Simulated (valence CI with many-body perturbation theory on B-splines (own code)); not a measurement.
**Ds105+: magnetic and hyperfine properties of the levels**

Calculated by valence CI with perturbative core correlation (CI+MBPT): three valence electrons over a frozen Dirac-Fock core [He], radial functions for each j: 11 s, 11 p, 9 d, 7 f, 5 g, 2 h, 1 i, with the one-electron correlation potential Σ1 (screened to all orders), the two-electron term Σ2, the three-electron term Σ3, Breit, model QED; selected single and double excitations, second order for the rest (own B-spline code, finite nucleus).

The last digits are not significant, and no measured levels were compared; by estimate large intervals hold to a few tenths of a per cent, small ones and those within an open d or f shell to about a per cent.

A/g_I is the dipole constant over the nuclear g factor μ/I (μ in nuclear magnetons, uniformly magnetised nucleus), B/Q the quadrupole constant per barn. Both hold the static response of the core; the bare values leave it out. Large factors of s and p1/2 electrons are usually good to 5 to 10 %; those of open d and f shells near neutrality can be off by tens of per cent, and small factors of p3/2, d and f electrons come from cancelling terms and can be off by a factor of two or in sign, in half-filled shells by more. B is blank for J = 1/2, where it vanishes, and for nearly pure S terms. Energies count from the lowest level.

Levels are named by their leading jj configuration (3d3/2^4 stands for four electrons in 3d with j = 3/2), which in mixed levels can hold well under half, so a name can repeat and another be missing. Letters in brackets count levels of one name in rising energy.

| Level | E (× 10³ cm⁻¹) | g | A/g_I (MHz) | A/g_I bare | B/Q (MHz/b) | B/Q bare |
| --- | --- | --- | --- | --- | --- | --- |
| (2s^2 2p1/2) J=1/2 | 0.00 | 0.530 | 9.27e+07 | 9.25e+07 |  |  |
| (2s 2p1/2^2) J=1/2 | 4130.7 | 1.888 | 2.28e+08 | 2.25e+08 |  |  |
| (2s^2 2p3/2) J=3/2 | 83403 | 1.249 | 3220000 | 3270000 | 7070000 | 7080000 |
| (2s 2p1/2 2p3/2) J=3/2 [a] | 86077 | 1.562 | 4.70e+07 | 4.65e+07 | 5460000 | 5460000 |
| (2s 2p1/2 2p3/2) J=5/2 | 86364 | 1.233 | 6.62e+07 | 6.58e+07 | 6690000 | 6700000 |
| (2s 2p1/2 2p3/2) J=3/2 [b] | 87555 | 0.924 | 1320000 | 1640000 | 3270000 | 3270000 |
| (2s 2p1/2 2p3/2) J=1/2 | 87603 | 1.274 | -1.02e+08 | -1.01e+08 |  |  |
| (2p1/2^2 2p3/2) J=3/2 | 91707 | 1.253 | 3030000 | 3190000 | 6940000 | 6950000 |
| (2s 2p3/2^2) J=5/2 | 169740 | 1.371 | 4.85e+07 | 4.81e+07 | 355000 | 355000 |
| (2s 2p3/2^2) J=1/2 | 171350 | 1.862 | 2.30e+08 | 2.28e+08 |  |  |
| (2s 2p3/2^2) J=3/2 | 171370 | 1.125 | -4.22e+07 | -4.16e+07 | -290000 | -290000 |
| (2p1/2 2p3/2^2) J=3/2 | 174300 | 1.393 | -1.50e+07 | -1.48e+07 | 144000 | 144000 |
| (2p1/2 2p3/2^2) J=5/2 | 174390 | 1.106 | 2.11e+07 | 2.12e+07 | -12300 | -12300 |
| (2p1/2 2p3/2^2) J=1/2 | 175320 | 0.530 | 9.34e+07 | 9.31e+07 |  |  |
| (2s^2 3s) J=1/2 | 237040 | 1.946 | 6.76e+07 | 6.71e+07 |  |  |
| (2s^2 3p1/2) J=1/2 | 238260 | 0.620 | 2.90e+07 | 2.90e+07 |  |  |
| (2s 2p1/2 3s) J=1/2 [a] | 239550 | 2.339 | 1.41e+08 | 1.39e+08 |  |  |
| (2s 2p1/2 3s) J=3/2 | 239800 | 1.452 | 1.30e+08 | 1.29e+08 | -239000 | -239000 |
| (2s 2p1/2 3s) J=1/2 [b] | 240430 | 0.555 | 1.19e+08 | 1.18e+08 |  |  |
| (2s 2p1/2 3p1/2) J=1/2 [a] | 240520 | 0.189 | -728000 | -208000 |  |  |
| (2s 2p1/2 3p1/2) J=3/2 | 240750 | 1.006 | 1.17e+08 | 1.16e+08 | -226000 | -226000 |
| (2s 2p1/2 3p1/2) J=1/2 [b] | 241710 | 1.825 | 2.34e+08 | 2.32e+08 |  |  |
| (2p1/2^2 3s) J=1/2 | 244350 | 1.949 | 6.67e+07 | 6.61e+07 |  |  |
| (2p1/2^2 3p1/2) J=1/2 | 245190 | 0.610 | 2.95e+07 | 2.94e+07 |  |  |
| (2p3/2^3) J=3/2 | 258620 | 1.246 | 3080000 | 3230000 | -7140000 | -7140000 |
| (2s^2 3p3/2) J=3/2 | 262920 | 1.296 | 1030000 | 1060000 | 2390000 | 2390000 |
| (2s^2 3d3/2) J=3/2 | 263630 | 0.763 | 663000 | 664000 | 473000 | 475000 |
| (2s 2p1/2 3p3/2) J=3/2 [a] | 265420 | 1.384 | 1.06e+07 | 1.05e+07 | 2350000 | 2350000 |
| (2s 2p1/2 3p3/2) J=5/2 | 265680 | 1.260 | 6.52e+07 | 6.47e+07 | 2140000 | 2150000 |
| (2s 2p1/2 3p3/2) J=3/2 [b] | 265790 | 1.182 | 3.42e+07 | 3.40e+07 | 689000 | 689000 |
| (2s 2p1/2 3p3/2) J=1/2 | 265830 | 1.357 | -1.06e+08 | -1.05e+08 |  |  |
| (2s 2p1/2 3d3/2) J=3/2 [a] | 266020 | 0.587 | -1.47e+07 | -1.44e+07 | 449000 | 451000 |
| (2s 2p1/2 3d3/2) J=5/2 | 266280 | 0.941 | 6.50e+07 | 6.45e+07 | 239000 | 240000 |
| (2s 2p1/2 3d3/2) J=3/2 [b] | 266450 | 1.058 | 5.87e+07 | 5.81e+07 | 282000 | 283000 |
| (2s 2p1/2 3d3/2) J=1/2 | 266500 | 0.466 | -1.07e+08 | -1.06e+08 |  |  |
| (2s^2 3d5/2) J=5/2 | 268820 | 1.166 | 252000 | 251000 | 451000 | 453000 |
| (2p1/2^2 3p3/2) J=3/2 | 270020 | 1.294 | 491000 | 536000 | 2340000 | 2340000 |
| (2p1/2^2 3d3/2) J=3/2 | 270570 | 0.762 | 565000 | 564000 | 449000 | 450000 |
| (2s 2p1/2 3d5/2) J=5/2 [a] | 271230 | 1.280 | 1.29e+07 | 1.28e+07 | 440000 | 442000 |
| (2s 2p1/2 3d5/2) J=7/2 | 271490 | 1.177 | 4.64e+07 | 4.60e+07 | 201000 | 203000 |

Time and hardware: the run behind this took 1.7 min (wall time) on one thread of Intel Xeon Platinum 8488C (Sapphire Rapids). The host was shared with other jobs, which can slow a run.
